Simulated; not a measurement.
ZnMe(OMe) (C₂H₆OZn). Total charge 0; singlet. Geometry relaxed at PBE-D4/def2-SVP.

Cartesian coordinates in Å:
```
Zn 0.3829 0.4149 -0.2647
C 1.0916 2.1705 0.0899
H 0.3492 2.7973 0.6241
H 1.3535 2.6821 -0.8587
H 2.0062 2.1112 0.7140
O -0.1776 -1.2134 -0.7552
C -1.0510 -2.0382 -0.0398
H -2.0683 -1.5958 0.1242
H -0.6705 -2.3411 0.9703
H -1.2160 -2.9876 -0.6039
```

Question: Estimate the harmonic wavenumbers at RKS PBE-D4/def2-SVP (unscaled). Is this a minimum?

Answer: 15, 89, 93, 141, 216, 501, 629, 688, 691, 1123, 1128, 1158, 1166, 1380, 1382, 1420, 1422, 1433, 2850, 2895, 2948, 2980, 3082, 3084 cm⁻¹. Yes, no mode is imaginary beyond noise. Zero-point energy 194.5 kJ/mol. It took 57 s on 4 threads of Intel Xeon on a shared host.
